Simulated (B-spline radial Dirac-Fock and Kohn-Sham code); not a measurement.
## Form factor and incoherent scattering function of Md

System: neutral mendelevium, [Rn] 5f12 7s2 7p1 (not the ground configuration).

Input of the calculation (task.json; shells as n, l, electrons):

```json
{"items": [{
  "Z": 101,
  "q": 0,
  "cfg": [[1, 0, 2], [2, 0, 2], [2, 1, 6], [3, 0, 2], [3, 1, 6], [3, 2, 10], [4, 0, 2], [4, 1, 6], [4, 2, 10], [4, 3, 14], [5, 0, 2], [5, 1, 6], [5, 2, 10], [5, 3, 12], [6, 0, 2], [6, 1, 6], [7, 0, 2], [7, 1, 1]],
  "A": 258,
  "rrms": 5.8921,
  "do": ["scatter"],
  "s": [0.0, 0.05, 0.1, 0.15, 0.2, 0.25, 0.3, 0.35, 0.4, 0.45, 0.5, 0.6, 0.7, 0.8, 0.9, 1.0, 1.1, 1.2, 1.4, 1.6, 1.8, 2.0, 2.5, 3.0, 3.5, 4.0, 5.0, 6.0],
  "pz": [0, 0.1, 0.2, 0.3, 0.4, 0.5, 0.6, 0.8, 1.0, 1.2, 1.4, 1.6, 1.8, 2.0, 2.5, 3.0, 4.0, 5.0, 7.0, 10.0, 15.0, 20.0, 30.0, 40.0, 60.0, 100.0],
  "hv_scatter": [1000, 5000, 10000, 17479.3, 30000, 50000, 200000, 500000]
}]}
```

Launch: `python xray_run.py task.json out`

Model: Dirac-Fock densities. Program: a radial finite-basis atomic code. f₀ is the Fourier transform of the spherical electron density, S the Waller-Hartree incoherent function, and s = sin θ/λ. The electron scattering factor follows from the Mott-Bethe formula f_e = 0.023934 Å⁻¹·(Z − f₀)/s².

```
s (Å⁻¹)       f₀       S  f_e (Å)
      0  101.000   0.000        –
   0.05   99.198   2.240   17.253
    0.1   95.346   5.913   13.532
   0.15   90.969   9.394   10.670
    0.2   86.368  12.630    8.755
   0.25   81.645  15.583    7.412
    0.3   76.965  18.305    6.392
   0.35   72.493  20.901    5.570
    0.4   68.339  23.403    4.886
   0.45   64.550  25.792    4.308
    0.5   61.123  28.054    3.818
    0.6   55.230  32.251    3.043
    0.7   50.363  36.126    2.473
    0.8   46.267  39.714    2.047
    0.9   42.758  43.024    1.721
      1   39.707  46.096    1.467
    1.1   37.012  48.963    1.266
    1.2   34.591  51.625    1.104
    1.4   30.339  56.262    0.863
    1.6   26.656  60.002    0.695
    1.8   23.458  63.083    0.573
      2   20.755  65.766    0.480
    2.5   16.109  71.577    0.325
      3   13.594  76.496    0.232
    3.5   11.913  80.468    0.174
      4   10.404  83.526    0.136
      5    7.731  87.772    0.089
      6    5.993  90.670    0.063
```

f₀ starts at the number of electrons, 101, and has fallen to half at s ≈ 0.70 Å⁻¹. The sum of ⟨r²⟩ over the electrons is 109.8 bohr². It fixes the forward electron scattering factor, f_e(0) = (a₀/3)Σ⟨r²⟩ = 19.373 Å.
